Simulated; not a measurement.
Reactions of CH₅AlOSi, SMILES `[AlH2][CH]1O[SiH2]1`.

Calculated with an electronic-structure code (gas phase, PBE0-D4/def2-TZVP geometries, no zero-point term in ΔE). CCSD(T)/CBS is the MP2 limit (def2-TZVPP, def2-QZVPP) plus CCSD(T) − MP2 in def2-TZVPP, frozen cores. This one scheme is used for every species. DFT in def2-TZVPP. For Se outer-core shells are correlated without core-valence functions, which leaves a few kJ/mol of doubt a bond. Scalar relativity is left out up to krypton. One conformer a species, not always the lowest. Close contacts that the SMILES don't draw, and that count in the energies: S···Al 2.52 Å in `[AlH2][SiH2]CS[SiH3]`.

```
                                                                          reaction  PBE0-D4 (kcal/mol)  CCSD(T)/CBS(def2) (kcal/mol)
`[AlH2][CH]1O[SiH2]1` + `N[SiH2]CS[SiH3]` → `[AlH2][SiH2]CS[SiH3]` + `NC1O[SiH2]1`                 9.1                          15.1
                        `[AlH2][CH]1O[SiH2]1` + `CBO` → `CBOC1O[SiH2]1` + `[AlH3]`                17.0                          18.3
    `[AlH2][CH]1O[SiH2]1` + `C=C(N)[SiH3]` → `C=[C](N)[AlH2]` + `[SiH3]C1O[SiH2]1`                -0.7                          -0.6
      `[AlH2][CH]1O[SiH2]1` + `[F][AlH][SeH]` → `[AlH2][AlH][SeH]` + `FC1O[SiH2]1`                54.5                          61.4
                            `[AlH2][CH]1O[SiH2]1` + H–F → `FC1O[SiH2]1` + `[AlH3]`                16.9                          19.9
       `[AlH2][CH]1O[SiH2]1` + `C[SiH2]NPS` → `C[SiH2]N[PH][AlH2]` + `SC1O[SiH2]1`                 9.2                          10.5
                   `[AlH2][CH]1O[SiH2]1` + `CNBN` → `CN[BH][AlH2]` + `NC1O[SiH2]1`                38.4                          40.0
```

Largest T1 diagnostic: 0.015, for `FC1O[SiH2]1`.

Wall times of runs on species here (2 to 14 atoms): CCSD(T)/def2-QZVPP single point (2 runs), 0.75 to 4.9 s each on 2 threads; PBE0-D4/def2-TZVP vibrational analysis (16 runs), 1.2 s to 4.6 min each on 2 to 4 threads. They ran on various AMD EPYC and Arm Neoverse processors (where recorded). Some hosts were shared, so the times are rough. The program was a development build.
